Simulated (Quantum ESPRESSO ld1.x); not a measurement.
Pa35+, 56 electrons, occupied as [Kr] 4d10 4f10. Calculated with ld1.x of Quantum ESPRESSO 7.5: scalar-relativistic Kohn-Sham, LDA (Slater exchange, VWN5 correlation), spin-polarised, spherical densities, point nucleus; open shells are filled with parallel spins first.

Unscreened Slater integrals over Kohn-Sham orbitals (cm^-1). They are taken over the spin-up orbitals. Empty in this configuration: 5p, 5s.

integral    value
F0(5p,5p)  310410
F2(5p,5p)  165810
F0(5p,5s)  320400
G1(5p,5s)  214010
F0(5p,4f)  377480
F2(5p,4f)  128400
G2(5p,4f)   38075
G4(5p,4f)   36493
F0(5p,4d)  374410
F2(5p,4d)  132590
G1(5p,4d)   37682
G3(5p,4d)   38819
F0(5s,5s)  332050
F0(5s,4f)  397610
G3(5s,4f)   44919
F0(5s,4d)  394120
G2(5s,4d)   47442
F0(4f,4f)  601700
F2(4f,4f)  317220
F4(4f,4f)  206590
F6(4f,4f)  151010
F0(4f,4d)  579940
F2(4f,4d)  289710
F4(4f,4d)  188250
G1(4f,4d)  307110
G3(4f,4d)  208450
G5(4f,4d)  152120
F0(4d,4d)  569110
F2(4d,4d)  290520
F4(4d,4d)  196970

Derived for the open shells (J is the average intra-shell exchange parameter used in DFT+U). 4f: F4/F2 = 0.651, F6/F2 = 0.476, J = (286 F2 + 195 F4 + 250 F6)/6435 = 26230 cm^-1.

Timing: the calculation behind this needed 0.86 s of wall time on one thread (processor not recorded).
